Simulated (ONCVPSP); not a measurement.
## Am: variants of one ONCV potential

Base potential:

americium, optimised norm-conserving Vanderbilt (ONCV), made with ONCVPSP 4.0.1 (PBE, scalar-relativistic). Core [Xe] 4f14 5d10 5f6, reference 6s2 6p6 6d1 7s1.5 (charge +0.5). Waves: 6s+7s: rc 2.40 bohr, ncon 4, nbas 8, qcut 4.9 1/bohr, 2 projectors; 6p: rc 1.60 bohr, ncon 5, nbas 10, qcut 4.5 1/bohr, 2 projectors, debl 2.1 Ha; 6d: rc 3.45 bohr, ncon 4, nbas 8, qcut 4.2 1/bohr, 2 projectors, debl 2.3 Ha. Local part: polynomial inside 1.30 bohr (lpopt 5, dvloc0 0 Ha). Core correction: Teter function, fcfact 3.75, rcfact 1.8.

Cutoffs, loose and tight: the cutoffs (Ha) at which the residual kinetic energy of the hardest occupied pseudo-wave falls to 1 and 0.1 mHa per electron. They do not see the model core or the augmentation charge, which bear on the density cutoff. Test errors are all-electron minus pseudo excitation energies from the reference, over the configurations 6s2 6p6 6d1 7s2; 6s2 6p6 6d1 7s1; 6s2 6p6 6d1 7s0; 6s2 6p6 6d2 7s0. A dash means not determined; rows that change the core or the reference have their own tests.

A true bound ghost makes a file unfit for plane-wave use even where its test errors are small: the radial tests pick states by their node count and pass the ghost by.

| change | outcome | cutoff, loose | cutoff, tight | bound ghosts | GHOST(+) flags above zero | largest test error (meV) |
| --- | --- | --- | --- | --- | --- | --- |
| base | generated | 49 Ha | 118 Ha | s | p, d | -146 |
| p: qcut 2.5 | generated | 103 Ha | 128 Ha | s | p, d | -146 |
| reference 6s2 6p6 6d1 7s1.75 7p0.25; wave 6p: rc 1.60 bohr, ncon 5, nbas 10, qcut 4.5 1/bohr, 2 projectors, debl 2.1 Ha becomes 6p+7p: rc 1.60 bohr, ncon 5, nbas 10, qcut 4.5 1/bohr, 2 projectors | generated | 50 Ha | 118 Ha | s | p, d | -170 |
| s: qcut 6.7; p: qcut 6.2; d: qcut 5.8 | generated | 16 Ha | 20 Ha | s | p, d | -139 |
| s: ncon 5, nbas 9 | generated | 49 Ha | 118 Ha | s | p, d | -141 |
| p: rc 1.18; local potential polynomial inside 1.18 bohr (lpopt 5, dvloc0 0 Ha) | failed: optimize: ERROR ps0norm > uunorm, code will stop | – | – | – | – | – |
| d: rc 3.16 | generated | 49 Ha | 118 Ha | s | p, d | -145 |
| d: qcut 3.9 | generated | 49 Ha | 118 Ha | s | p, d | -146 |
| local potential polynomial inside 1.40 bohr (lpopt 4, dvloc0 0 Ha) | generated | 49 Ha | 118 Ha | none | s, p | -145 |

Q: What comes out with this change to the base: core [Xe] 4f14 5d10, valence charge 17; reference 5f7 6s2 6p6 7s2; waves now 6s+7s: rc 2.35 bohr, ncon 3, nbas 6, qcut 6.7 1/bohr, 2 projectors; 6p: rc 2.25 bohr, ncon 4, nbas 7, qcut 7.3 1/bohr, 2 projectors, debl 3.3 Ha; d scattering state at 0.03 Ha: rc 2.00 bohr, ncon 3, nbas 7, qcut 4.3 1/bohr, 2 projectors, debl 3.6 Ha; 5f: rc 1.50 bohr, ncon 3, nbas 7, qcut 10.3 1/bohr, 1 projector; local potential polynomial inside 1.10 bohr (lpopt 5, dvloc0 4 Ha)?

A: outcome: generated, projector energies reset by the program; cutoff, loose: 44 Ha; cutoff, tight: 49 Ha; bound ghosts: s; GHOST(+) flags above zero: p, d; largest test error (meV): -47 over the solved tests; 2 of 4 tests not solved or not reliable.

Run times: 10 timed runs behind this (1 unconverged or failed) lasted 1.1 to 8 s of wall time each (median 7.3 s), on one thread (processor not recorded).
